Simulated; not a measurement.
Species: Db. Configuration: [Rn] 5f14 6d3 7s2. All-electron calculation, Dirac Kohn-Sham, PBEsol, spin-unpolarised, spherical densities, finite nucleus; open shells fill j = l - 1/2 first; Fermi nuclear charge, rms radius 5.96 fm (estimated from 0.836 A^(1/3) + 0.57 fm). Program: a radial shooting solver on a logarithmic mesh with Libxc functionals.

Radial electron density D(r) = 4 pi r^2 rho(r):

r (bohr),D(r) (e/bohr)
0.0005596,24.81
0.0006567,30.13
0.0007646,36.07
0.0008972,43.36
0.001053,51.82
0.001236,61.51
0.00145,72.47
0.001688,84.03
0.001981,97.27
0.002325,111.4
0.002728,125.9
0.003201,140.2
0.003727,152.9
0.004373,164.5
0.005132,173.1
0.006023,178.0
0.007011,178.6
0.008228,175.1
0.009656,168.3
0.01133,160.4
0.0133,154.1
0.01548,152.8
0.01817,158.5
0.02132,171.5
0.02502,188.7
0.02936,203.8
0.03418,209.8
0.04011,203.8
0.04707,188.6
0.05523,174.7
0.06481,173.8
0.07546,187.5
0.08855,205.7
0.1039,208.6
0.1219,187.3
0.1431,156.2
0.1666,140.9
0.1955,148.4
0.2294,160.3
0.2692,149.6
0.3159,114.3
0.3678,80.04
0.4316,62.49
0.5065,60.82
0.5944,59.65
0.6975,51.51
0.812,40.38
0.9529,29.76
1.118,21.52
1.312,14.97
1.528,10.02
1.793,6.267
2.104,3.942
2.469,2.617
2.897,1.802
3.373,1.224
3.958,0.7339
4.645,0.3762
5.451,0.1608
6.397,0.05687
7.447,0.01749
8.739,0.004028
10.26,0.0007220

D(r) has 5 maxima, at r = 0.00663, 0.0345, 0.0983, 0.235, 0.536 bohr, and minima at 0.0149, 0.0603, 0.171, 0.479 bohr, inside which lie 2.17, 10.67, 30.39, 63.97 electrons.

The run behind this needed 3.7 s of wall time on one thread (processor not recorded).
